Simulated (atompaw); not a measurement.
# tin: PAW (atompaw) pseudisation with PBE, scalar-relativistic reference atom.

atompaw 4.2.0.5 was run on this input:

```
Sn 50
GGA-PBE scalarrelativistic loggrid 1500 logderivrange -3 5 201
5 5 4 0 0 0
5 1 2
0 0 0
c
c
c
c
v
c
c
c
v
c
c
2
3.00 2.80 2.75 1.80
y
4.05
n
y
3.95
n
y
0.15
n
bloechl sinc
bessel
PWSCFOUT
UPFDX 0.0125d0 UPFXMIN -7.d0 UPFZMESH 50.d0
END
```

Command:

```bash
atompaw < Sn.input > Sn.log
```

Resulting log (summary file):

```
Completed calculations for Sn (AE)

 Exchange-correlation type: GGA, Perdew-Burke-Ernzerhof

 Radial integration grid is logarithmic
 r0 =   1.7396511E-04 h =   8.6982553E-03   n =      1500 rmax =   8.0000000E+01

 Scalar relativistic calculation

 AEatom converged in  32 iterations
   nz     =  50.00
   delta  =       8.103634612370E-17

 All Electron Orbital energies:
  n  l      occupancy      energy
  1  0      2.0000000E+00 -2.1325094E+03
  2  0      2.0000000E+00 -3.2193196E+02
  3  0      2.0000000E+00 -6.2124667E+01
  4  0      2.0000000E+00 -9.8437017E+00
  5  0      2.0000000E+00 -7.7535632E-01
  2  1      6.0000000E+00 -2.8899305E+02
  3  1      6.0000000E+00 -5.1361590E+01
  4  1      6.0000000E+00 -6.5928432E+00
  5  1      2.0000000E+00 -2.7152805E-01
  3  2      1.0000000E+01 -3.4795994E+01
  4  2      1.0000000E+01 -1.8991319E+00

 Total energy
   Total                    :   -12354.40467430889657

 ---
 Completed calculations for Sn (SC)

 Exchange-correlation type: GGA, Perdew-Burke-Ernzerhof

 Radial integration grid is logarithmic
 r0 =   1.7396511E-04 h =   8.6982553E-03   n =      1500 rmax =   8.0000000E+01

 Scalar relativistic calculation

 SCatom converged in   2 iterations
   nz     =  50.00
   delta  =       1.013642512340E-17

 Valence Electron Orbital energies:
  n  l      occupancy      energy
   5  0      2.0000000E+00 -7.7535632E-01
   5  1      2.0000000E+00 -2.7152805E-01

 Total energy
   Total                    :   -12354.40467430791614
   Valence                  :     -333.59896830590861

 PAW parameters:
       lmax =            2
         rc =    3.0123750722310771
        irc =         1123
   rc_shape =    2.8098711391894646
    rc_vloc =    2.7614089189446438
    rc_core =    1.8030740945321695
   Vloc: truncated form - Vps(r)=A.sin(qr)/r for r<rc
   Projector type: Bloechl + Gram-Schmidt ortho.
   Sinc^2 compensation charge shape zeroed at   2.8099E+00

 Number of basis functions     5
 No.   n  nodes  l      Energy         Cp coeff         Occ
  1    5    4    0   -0.7753563E+00 -0.6667912E+00  0.2000000E+01
  2  999    5    0    0.4050000E+01 -0.5080347E+01  0.0000000E+00
  3    5    3    1   -0.2715281E+00 -0.2131731E+00  0.2000000E+01
  4  999    4    1    0.3950000E+01 -0.3008086E+01  0.0000000E+00
  5  999    2    2    0.1500000E+00 -0.3326428E+01  0.0000000E+00

 Eigenvalues of overlap operator (in the basis of projectors):
    1        1.10343414E-01
    2        3.45522086E-01
    3        7.21960557E-01
    4        2.89322555E+00
    5        7.49059924E+00

 Orbital leakage outside PAW augmentation regions
   orb  is_core?  %out_of_sphere
   1 0    T           0.00
   2 0    T           0.00
   3 0    T           0.00
   4 0    T           0.00
   5 0    F          21.27
   2 1    T          -0.00
   3 1    T           0.00
   4 1    T           0.00
   5 1    F          50.35
   3 2    T           0.00
   4 2    T           0.31

 Summary of PAW energies
   Total valence energy     :   -333.59897087780189
   Smooth energy            :     -5.50658058149953
   One center               :   -328.09239029630237
   Smooth kinetic           :      2.29757713392905
   Vloc energy              :      1.62808395489310
   Smooth exch-corr         :    -10.64698661459547
   One-center xc            :   -318.87790039657352
```

The run took about 3 s on one core of a shared server CPU.
